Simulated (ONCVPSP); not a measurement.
# Po (Z = 84): one change to an ONCV potential, before and after

ONCVPSP 4.0.1 input, shortened (lines: element, Z, core and valence counts, functional; n l f; lmax; l rc ep ncon nbas qcut; lloc lpopt rc5 dvloc0; l nproj debl; icmod fcfact rcfact), LDA (Perdew-Wang 92), scalar-relativistic:

```
  Po 84.00   12    3  -001012      upf
    1    0    2.00
    2    0    2.00
    2    1    6.00
    3    0    2.00
    3    1    6.00
    3    2   10.00
    4    0    2.00
    4    1    6.00
    4    2   10.00
    4    3   14.00
    5    0    2.00
    5    1    6.00
    5    2   10.00
    6    0    1.00
    6    1    5.00
    2
    0    1.60    0.00    3    8    3.20
    1    2.25    0.00    5    8    4.40
    2    1.25    0.00    3    8    8.40
    4    2    1.00    1.00
    0    2    1.70
    1    3    3.00
    2    3    3.70
    0    0.00    0.00
```

All-electron outer shells of the reference configuration (LDA (PZ), scalar-relativistic, ld1.x):

| shell | level (eV) | outermost node (bohr) | outermost maximum (bohr) |
| --- | --- | --- | --- |
| 5s | -173.82 | 0.43 | 0.76 |
| 5p | -107.95 | 0.47 | 0.83 |
| 5d | -34.90 | 0.50 | 0.99 |
| 6s | -18.19 | 0.95 | 1.77 |
| 6p | -6.44 | 1.10 | 2.27 |

Change: p: debl 0.3.

Cutoffs: the cutoffs (Ha) at which the residual kinetic energy of the hardest occupied pseudo-wave falls to 1 and 0.1 mHa per electron; they do not see the model core or the augmentation charge, which bear on the density cutoff. Errors are all-electron minus pseudo energies relative to the spin-unpolarised reference configuration.

Problem. What does the change do?

Solution. The potential gets neither clearly harder nor softer (28 Ha and 65 Ha → 28 Ha and 65 Ha); the bound ghosts move from s to p, s; of the 4 tests that both files solve, the error grows in 2 and shrinks in 0 by more than 15 % and 0.3 meV (median size 16.4 → 16.0 meV); the range in which the p phases agree narrows (upper end 4.9 → 2.2).

```tsv
quantity	base	changed
cutoff, loose	28 Ha	28 Ha
cutoff, tight	65 Ha	65 Ha
bound ghosts	s	s, p
GHOST(+) flags under 300 eV	p at 135.4 eV	p at 63.4 eV
error for 5d10 6s2 6p4, meV [ΔE -11.57 eV]	-2.3	-2.9
error for 5d10 6s2 6p3, meV [ΔE -2.14 eV]	-10	-10
error for 5d10 6s2 6p2, meV [ΔE 15.14 eV]	-22	-22
error for 5d9 6s2 6p4, meV [ΔE 28.29 eV]	-104	-124
s: phases at 1.62 bohr within 0.05 rad from the reference energy up to (Ha; the scan ends near 5)	to the end of the scan	to the end of the scan
p: phases at 2.28 bohr within 0.05 rad from the reference energy up to (Ha; the scan ends near 5)	4.9	2.2
d: phases at 1.27 bohr within 0.05 rad from the reference energy up to (Ha; the scan ends near 5)	to the end of the scan	to the end of the scan
```

Base: The cutoffs count occupied waves only; projector 2 of the s channel, the hardest unoccupied one, needs 89 Ha at the loose tolerance. Changed file: The cutoffs count occupied waves only; projector 2 of the s channel, the hardest unoccupied one, needs 89 Ha at the loose tolerance. A true bound ghost makes a file unfit for plane-wave use even where its test errors are small: the radial tests pick states by their node count and pass the ghost by.

The phases are scanned on a grid, which can step over a narrow ghost, so a range of agreement may be shorter than given.

Timing: of two timed runs behind this, the shorter took 8 s of wall time and the longer 8.2 s, on one thread (processor not recorded).
